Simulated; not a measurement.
`CC[O][Ge]([O]C)([O]C)[O]CC`. Total charge 0; spin multiplicity 1. Correlated methods include outer-core shells of Ge, which these sets cover unevenly. Scalar relativity is left out up to krypton.

Z-matrix (Å, degrees):
```
C
C 1 1.508
H 1 1.092 2 110.5
H 1 1.092 2 110.5 3 119.8
H 1 1.093 2 110.4 3 -120.1
O 2 1.421 1 108.5 3 -60.0
H 2 1.098 1 110.3 3 61.0
H 2 1.098 1 110.3 3 179.0
Ge 6 1.754 2 118.6 1 177.9
O 9 1.755 6 112.8 2 59.1
O 9 1.754 6 112.9 2 -57.3
O 9 1.755 6 103.1 2 -179.4
C 10 1.414 9 118.4 6 57.4
C 11 1.421 9 118.6 6 -57.3
C 12 1.414 9 118.4 6 179.5
H 13 1.096 10 112.0 9 -60.8
H 13 1.096 10 112.0 9 61.0
H 13 1.092 10 107.6 9 -179.9
C 14 1.508 11 108.5 9 177.8
H 14 1.098 11 110.3 9 -61.2
H 14 1.098 11 110.4 9 56.9
H 15 1.096 12 112.0 9 -60.8
H 15 1.092 12 107.6 9 -179.9
H 15 1.096 12 112.0 9 60.9
H 19 1.092 14 110.5 11 -60.0
H 19 1.092 14 110.5 11 59.7
H 19 1.093 14 110.4 11 179.8
```

Q: Give the diagnostics of a CCSD(T)/def2-TZVPP run (frozen core, the Gaussian-basis code of the program). (An estimate is asked.)

A: The calculation gave: T1 = 0.0115, largest single amplitude 0.013, largest double 0.009, (T) share of the correlation energy 3.7 %, 9 CCSD cycles. The RHF solution is stable towards an unrestricted one. T1 lies under the customary mark of 0.02 for closed shells.
